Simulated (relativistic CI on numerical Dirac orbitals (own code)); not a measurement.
# Es67+: sensitivity of the levels to the model

Base calculation: Dirac-Coulomb-Breit CI, separate exchange-only KLI orbitals for each configuration, model QED (radiative potential, 1s self-energy scaled to tabulated hydrogen-like ionisation energies), unscaled Slater integrals.

Configurations in the expansion (outside the closed core [Ar] 3d10): 4s²4p², 4s²4p4d, 4s4p³, 4s²4d², 4p⁴, 4s²4p4f, 4s4p²4d, 4s²4f², 4s4p²4f, 4p²4d², 4s²4d4f, 4s4p4d², 4p³4d, 4p²4f², 4s4p4d4f, 4p³4f, 4s4p4f², 4s²4d5s, 4p²4d4f, 4s²4p5s, 4s²4f5s, 4s²4p5p, 4s4p4d5s, 4p³5s, 4s²4p5d, 4s4p²5s, 4s4p4f5s, 4s²4p5f, 4p²4d5s, 4s²4p5g, 4s4p²5p, 4s²5s², 4p²4f5s, 4s4p²5d, 4s4p²5f, 4s²4p6s. Levels of other configurations are missing.

Variants: (1) Breit term removed; (2) QED terms removed. Shifts of the energy above 4s²4p² ³P0, in eV, for the lowest level and the first level of each name with at least 55 % of one term (blank where a level changes its place among those of its configuration and J or its character, or is not in the variant):

| Level | Base | Δ(1) | Δ(2) |
| --- | --- | --- | --- |
| 4s²4p² ³P0 | 0.00 | 0.00 | 0.00 |
| 4s²4p² ³P1 | 460.83 | +4.53 | -0.07 |
| 4s²4p² ¹D2 | 467.16 | +4.69 | -0.06 |
| 4s²4p4d ³F°2 | 705.17 | +5.70 | +1.01 |
| 4s²4p² ³P2 | 933.04 | +9.05 | -0.10 |
| 4s²4p² ¹S0 | 947.14 | +8.89 | -0.10 |
| 4s²4p4f ³G3 | 1073.99 | +8.25 | +1.05 |
| 4s4p³ ³D°3 | 1097.45 | +5.81 | +3.84 |
| 4s4p³ ³P°0 | 1105.77 | +5.45 | +3.76 |
| 4s4p³ ¹D°2 | 1120.28 | +5.89 | +3.68 |
| 4s²4p4d ³P°0 | 1194.90 | +9.78 | +1.11 |
| 4s²4p4d ³F°4 | 1267.21 | +11.85 | +0.77 |
| 4p⁴ ³P2 | 1288.30 | +2.31 | +7.46 |
| 4s²4p4d ³D°3 | 1294.19 | +11.73 | +0.83 |
| 4s²4p4d ¹P°1 | 1299.40 | +11.51 | +0.80 |
| 4s4p²4d ⁵D0 | 1322.63 | +5.98 | +5.20 |
| 4s4p²4d ³P0 | 1387.20 | +6.57 | +4.84 |
| 4s4p²4d ³G5 | 1428.44 | +8.60 | +4.74 |

At this charge energies of transitions that change n are usually good to better than 1 %, and those within a shell (Δn = 0) to a few per cent.

Ionisation energy from the two ground configurations alone: base 5256.09 eV; Breit term removed 5266.35 eV. The NIST ASD value (theoretical) is 5260 eV.

LS names give the leading component of a level, which can be under half, so a name can repeat, a term be missing and a line seem to break the LS rules.

Timing: 3 timed runs behind this needed 1.7 to 3.2 s of wall time each, on one thread (processor not recorded).
